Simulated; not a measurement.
Basis sets compared for ReO3(CH3) (CH₃O₃Re). Total charge 0; singlet. Geometry PBE0-D4/def2-SVP. The program on 4 threads of Arm Neoverse V1 on a shared host; times are rough, and most runs start from earlier orbitals.

```xyz
8

Re   -0.202   -0.847   -0.484
O    -0.187   -0.455   -2.135
O     1.029   -1.933   -0.055
O    -1.732   -1.341    0.060
C     0.218    0.914    0.522
H     1.205    1.285    0.205
H     0.224    0.718    1.605
H    -0.555    1.660    0.283
```

In the def2 sets Re takes a core potential; there is no spin–orbit coupling.

Binding counts from free atoms (Re sextet, O triplet, C triplet, H doublet) in the same basis, without a counterpoise term.

| level | functions | energy (Eh) | HOMO (eV) | LUMO (eV) | binding per atom (eV) | wall time |
| --- | --- | --- | --- | --- | --- | --- |
| PBE-D4/def2-SVP | 103 | -343.5786 | -8.00 | -3.59 | 4.72 | 1 s |
| PBE-D4/def2-TZVP | 182 | -343.9187 | -8.04 | -3.65 | 4.73 | 2.1 s |
| r2SCAN-D4/def2-TZVP | 182 | -344.0486 | -8.42 | -3.63 | 4.51 | 4.1 s |
| PBE0-D4/def2-SVP | 103 | -343.4701 | -9.73 | -2.91 | 4.33 | 1.2 s |
| PBE0-D4/def2-TZVP (with forces) | 182 | -343.8146 | -9.69 | -2.89 | 4.37 | 3.3 s |

Task: Estimate the rows for PBE-D4/def2-TZVPD, r2SCAN-D4/def2-TZVPD, PBE0-D4/def2-TZVPD.

Result: 
| level | functions | energy (Eh) | HOMO (eV) | LUMO (eV) | binding per atom (eV) | wall time |
| --- | --- | --- | --- | --- | --- | --- |
| PBE-D4/def2-TZVPD | 227 | -343.9213 | -8.08 | -3.69 | 4.73 | 2.7 s |
| r2SCAN-D4/def2-TZVPD | 227 | -344.0512 | -8.43 | -3.64 | 4.51 | 5.5 s |
| PBE0-D4/def2-TZVPD | 227 | -343.8171 | -9.71 | -2.92 | 4.37 | 3.2 s |
